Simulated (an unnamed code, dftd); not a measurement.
Species: C2H3NS, charge 0, singlet. C2H3NS (2H-1,3-thiazete, SMILES S1C=NC1).
B3LYP-D3(BJ)/def2-TZVP minimum from the unnamed code:
```
C
H 1 1.0882
H 1 1.0882 2 111.62
N 1 1.4608 2 113.59 3 -130.00
C 4 1.2794 1 96.03 2 -115.50
H 5 1.0849 4 127.52 1 -180.00
S 5 1.7644 6 128.52 4 180.00
```

Wanted: enthalpy of formation at 298 K (by atomisation, with harmonic B3LYP-D3(BJ) thermal terms and the atoms' measured values of the G2/97 table; no spin-orbit terms), in kJ/mol. UHF or UKS for unpaired electrons; spin-orbit terms are left out. Cores are frozen in correlated methods. Rows without X2C or -DK are non-relativistic. CBS(X,Y): correlation extrapolated as X^-3, Hartree-Fock from the larger set. A bracket is a step between two methods taken in the basis named. The functionals are non-relativistic, so their misses hold any scalar relativity. Double hybrids freeze cores in their MP2 part. 'core' is core correlation in cc-pwCVTZ (1s frozen past Ne), 'X2C' scalar relativity in cc-pVTZ-DK, both at CCSD(T). For partners of very few electrons the exact lower level stands in for a higher one.

```
level                                                                                        program  enthalpy of formation at 298 K (kJ/mol)  difference against the last row
------------------------------------------------------------------------------------  --------------  ---------------------------------------  -------------------------------
HF/cc-pV(D+d)Z                                                                               unnamed                                   1201.9                            994.7
HF/cc-pV(Q+d)Z                                                                               unnamed                                   1149.2                            942.0
PBE-D3(BJ)/def2-TZVPD                                                                unnamed + dftd3                                     77.1                           -130.1
PBE-D4/def2-TZVPD                                                                    unnamed + dftd4                                     77.3                           -129.9
B3LYP-D3(BJ)/def2-TZVPD                                                              unnamed + dftd3                                    208.8                              1.6
B3LYP/def2-TZVPD                                                                             unnamed                                    234.3                             27.1
PBE0-D4/def2-TZVPD                                                                   unnamed + dftd4                                    172.6                            -34.6
PBE0/def2-TZVPD                                                                              unnamed                                    184.1                            -23.1
CAM-B3LYP/def2-TZVPD                                                                         unnamed                                    224.9                             17.7
B2GP-PLYP-D3(BJ)/def2-TZVPD                                                          unnamed + dftd3                                    250.6                             43.4
CCSD/cc-pV(Q+d)Z                                                                             unnamed                                    331.6                            124.4
CCSDT(Q)/cc-pV(D+d)Z                                                                         unnamed                                    472.8                            265.6
CCSD(T)/CBS(cc-pV(T+d)Z,cc-pV(Q+d)Z) + [CCSDT(Q) - CCSD(T)]/cc-pV(D+d)Z + core + X2C         unnamed                                    207.2                              0.0
```
